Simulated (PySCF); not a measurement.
Molecule: `C1(=C)C=C1CCC`, C₇H₁₀.

Bonds (- single, = double, # triple, : aromatic): C1=C2, C2-C3, C3=C4, C4-C5, C5-C6, C6-C7, C4-C2. C1 carries H8, H9; C3 carries H10; C5 carries H11, H12; C6 carries H13, H14; C7 carries H15, H16, H17. H8 is cis to C3; H9 is trans to C3.

Frames of a GFN2-xTB Langevin trajectory at 400 K; GIAO PBE0/pcSseg-1 shieldings in PySCF 2.14.0 with density-fitted response routines, gas phase, non-relativistic; equivalent atoms averaged within each frame.

Scale: 13C (σ = 186.93 ppm), 1H (σ = 31.72 ppm) against TMS (reference shieldings calculated alike). The references are static minima.

Q: How do the shifts (ppm) fluctuate along the trajectory?

A: 
```csv
time (fs),C4,C2,C3,C1,C5,C7,C6,H10,H9,H8
optimised geometry,156.0,127.5,133.0,62.3,32.5,16.6,24.4,7.70,3.89,3.84
250,154.2,132.9,124.7,68.8,30.6,24.6,21.9,6.71,4.74,4.30
425,154.7,129.5,128.5,57.4,34.0,17.8,26.3,7.69,3.96,3.74
625,155.9,127.0,140.5,68.0,36.6,18.4,34.0,7.91,4.09,3.92
800,164.9,135.4,130.4,65.2,32.1,16.8,14.9,7.65,4.08,4.58
1000,168.6,127.2,133.6,60.6,31.1,19.5,20.7,8.20,4.06,3.93
mean of frames,159.7,130.4,131.5,64.0,32.9,19.4,23.6,7.63,4.18,4.10
standard deviation,6.6,3.7,6.0,4.9,2.4,3.1,7.1,0.56,0.31,0.34
```

5 frames give an uncertainty of the mean of about the standard deviation over 2.2 at best, since frames this close in time may not be independent; classical motion lacks zero-point vibration, and the reference would need the same averaging.

Time and hardware: 5 timed runs behind this (PBE0/pcSseg-1 NMR shielding; inputs of 17 atoms) took 14 to 20 s of wall time each (median 14 s), on one thread of Arm Neoverse V2 (where recorded). Some hosts were shared with other jobs.
